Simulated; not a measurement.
One change: `N[SiH](N)S` becomes `CN[SiH](N)N`.

PBE0-D4/def2-TZVP geometries, multiplicity 1. Each molecule was computed in one conformer, which needn't be the lowest.

```json
{"property": "size of the dipole moment (B3LYP/def2-TZVPP) / D", "`N[SiH](N)S`": "1.50"}
{"property": "LUMO energy (ωB97M-V/def2-TZVPP) / eV", "`N[SiH](N)S`": "2.24"}
{"property": "LUMO energy (PBE/def2-TZVPP) / eV", "`N[SiH](N)S`": "-0.25"}
{"property": "HOMO energy (ωB97M-V/def2-TZVPP) / eV", "`N[SiH](N)S`": "-9.28"}
{"property": "size of the dipole moment (PBE/def2-TZVPP) / D", "`N[SiH](N)S`": "1.52"}
{"property": "size of the dipole moment (ωB97M-V/def2-TZVPP) / D", "`N[SiH](N)S`": "1.50"}
```

Question: Give the same properties after the change, and the shifts. (Estimate.)

Answer: the program gave:
```tsv
property	`CN[SiH](N)N`	shift
size of the dipole moment (B3LYP/def2-TZVPP) / D	1.36	-0.14
LUMO energy (ωB97M-V/def2-TZVPP) / eV	2.45	0.21
LUMO energy (PBE/def2-TZVPP) / eV	0.29	0.54
HOMO energy (ωB97M-V/def2-TZVPP) / eV	-8.87	0.41
size of the dipole moment (PBE/def2-TZVPP) / D	1.38	-0.14
size of the dipole moment (ωB97M-V/def2-TZVPP) / D	1.39	-0.11
```

With PBE0 the HOMO rises by 0.54 eV and the LUMO rises by 0.46 eV, so the gap narrows by about 0.08 eV. PBE moves the HOMO by 0.63 eV and ωB97M-V by 0.41 eV. Dipoles are sizes alone; their direction can turn.

B3LYP here is the variant with VWN-RPA as its local correlation; programs differ in this.

Positive LUMOs are unbound, so they and the gaps depend on the basis.

Wall-clock times of runs on species here (10 to 14 atoms): PBE0-D4/def2-TZVPP single point (2 runs), 3.5 to 4.7 s each on 2 to 4 threads; B97M-V/def2-TZVPP single point, 15 s on 2 threads; PBE0-D4/def2-TZVP relaxation (2 runs), 34 to 55 s each on 2 to 4 threads; PBE0-D4/def2-TZVP vibrational analysis, 3.1 min on 2 threads. The processor was Arm Neoverse V1. The hosts were shared, so the times are rough. The program was a development build.
